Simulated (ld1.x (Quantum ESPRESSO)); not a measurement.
## Logarithmic derivatives: Pa (Z = 91), RRKJ

| Item | Value |
| --- | --- |
| Element | protactinium |
| Generator | ld1.x (Quantum ESPRESSO) 7.5 |
| Type | norm-conserving RRKJ (Kleinman–Bylander form) |
| Functional | BLYP |
| Relativity | scalar-relativistic |
| Frozen core | [Xe] 4f14 5d10 |
| Valence charge | 13 |
| Reference configuration | 5f2 6s2 6p6 6d1 7s2 7p0 |
| Partial waves | 6s (bound): rc 1.84 bohr; 6p (bound): rc 3.15 bohr; 5f (bound): rc 1.85 bohr; 6d (bound): rc 3.80 bohr |
| Local potential | the d channel |
| Core correction | none |
| rho0 | 0.02 |

Occupied shells without a wave of their own: 7s. They enter only through the test configuration that unscreens the potential.

The phase is arctan(r·u′/u) with u = r·R(r), unwrapped; energies in Ry, scanned from -5 to 5 Ry. A pole is an energy at which the radial function vanishes at the test radius. The pseudo phase is shifted by a multiple of π to meet the all-electron one at the reference energy, and phase errors are pseudo minus all-electron; the curves can meet again beyond the range given. Levels narrower than the energy grid can be missing from the lists of poles.

```tsv
channel	radius (bohr)	reference energy (Ry)	poles, all-electron	poles, pseudo	unbroken range about the reference energy with phases within 0.05 rad	phase error 1 Ry above the reference energy (rad)
s	4.09	-3.34	0.51, 4.40	0.06, 1.75	below -0.8	-0.000
p	4.09	-1.63	-1.60, 1.45	-1.60, 1.28, 4.86	below -0.1	-0.004
d	4.09	-0.16	0.15, 3.02	0.14, 2.87	below 1.1	-0.009
f	4.09	-0.16	-0.12, 2.01	-0.12, 2.15	below 0.7	+0.115
```

The potential misses its own reference levels by up to 1.1 eV, so it is not fit for use.

Phases in the p channel:

| E (Ry) | all-electron | pseudo |
| --- | --- | --- |
| -5.00 | 1.457 | 1.457 |
| -4.74 | 1.453 | 1.453 |
| -4.48 | 1.450 | 1.450 |
| -4.22 | 1.445 | 1.445 |
| -3.96 | 1.441 | 1.441 |
| -3.70 | 1.435 | 1.435 |
| -3.44 | 1.430 | 1.430 |
| -3.18 | 1.423 | 1.423 |
| -2.92 | 1.415 | 1.415 |
| -2.66 | 1.405 | 1.405 |
| -2.40 | 1.392 | 1.392 |
| -2.14 | 1.374 | 1.374 |
| -1.88 | 1.337 | 1.337 |
| -1.62 | -1.476 | -1.476 |
| -1.36 | -1.762 | -1.763 |
| -1.10 | -1.808 | -1.809 |
| -0.84 | -1.857 | -1.859 |
| -0.58 | -1.929 | -1.934 |
| -0.32 | -2.062 | -2.078 |
| -0.06 | -2.398 | -2.468 |
| 0.20 | -3.406 | -3.604 |
| 0.46 | -4.226 | -4.313 |
| 0.72 | -4.489 | -4.536 |
| 0.98 | -4.604 | -4.639 |
| 1.24 | -4.672 | -4.704 |
| 1.50 | -4.721 | -4.755 |
| 1.76 | -4.761 | -4.802 |
| 2.02 | -4.801 | -4.857 |
| 2.28 | -4.846 | -4.937 |
| 2.54 | -4.906 | -5.092 |
| 2.80 | -5.006 | -5.596 |
| 3.06 | -5.232 | -7.003 |
| 3.32 | -6.038 | -7.506 |
| 3.58 | -7.199 | -7.659 |
| 3.84 | -7.534 | -7.732 |
| 4.10 | -7.658 | -7.776 |
| 4.36 | -7.723 | -7.808 |
| 4.62 | -7.764 | -7.833 |
| 4.88 | -7.793 | -7.855 |

Time and hardware: the calculation behind this took 8.1 s of wall time on one thread (processor not recorded).
